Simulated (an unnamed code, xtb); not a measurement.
One start, two levels: GaO4, start arrangement: zigzag chain, atoms in the order O-O-Ga-O-O.

```xyz
5

O     -0.8707    -2.1258    -1.7586
O     -0.4702    -0.5768    -1.3254
Ga     0.0174    -0.2431     0.2231
O      0.4179     1.3058     0.6562
O      0.9056     1.6396     2.2048
```
Charge 0, spin multiplicity 2.

With GFN2-xTB (xtb) the first stationary point (minimum) lies 85.0 kcal/mol below the start; the atoms rearrange to a network that is a bent chain O–O–Ga–O–O; point group C2v.

Problem. What does PBE-D3(BJ)/def2-TZVP, unrestricted (unnamed code) give from the same start?

Solution. A different structure: the first stationary point (minimum of the loosely bound pieces) lies 98.4 kcal/mol below the start; it ends as a complex of GaO2 + O2 (closest contact Ga3···O4 2.9 Å); point group Cs.
Bond lengths (Å): O1–O2 1.348, O1–Ga3 2.094, O2–Ga3 2.095, O4–O5 1.220; angles (°): O2–O1–Ga3 71.2, O1–O2–Ga3 71.2, O1–Ga3–O2 37.5; closest contact between the pieces: Ga3···O4 2.91. The multiplicity was held at 2; other spin states were not compared, and one may lie lower.
GFN2-xTB: This xTB method has no spin polarisation; the multiplicity only sets the occupations.
PBE-D3(BJ): Another start of this set ends 12.9 kcal/mol lower at this level ([O][Ga]1[O]O[O]1; C2v).
PBE-D3(BJ): The run left the plane of its flat start without a push: numerical noise or an electronic solution of lower symmetry broke it.
PBE-D3(BJ): <S²> is 1.75 against 0.75 for a pure state, so the energy is that of a mixture of spin states.
PBE-D3(BJ): Which piece holds the spin is not read from the run.
PBE-D3(BJ): Distances between the pieces and their soft modes are only loosely converged. Bonds are judged by distance (1.2 times the sum of covalent radii, 1.32 for bridging hydrogen, 1.5 where pieces are held stiffly; atoms across a flat four-ring of two O, N, S or halogen bridges, and doubly bridged s-block atoms, are not joined).
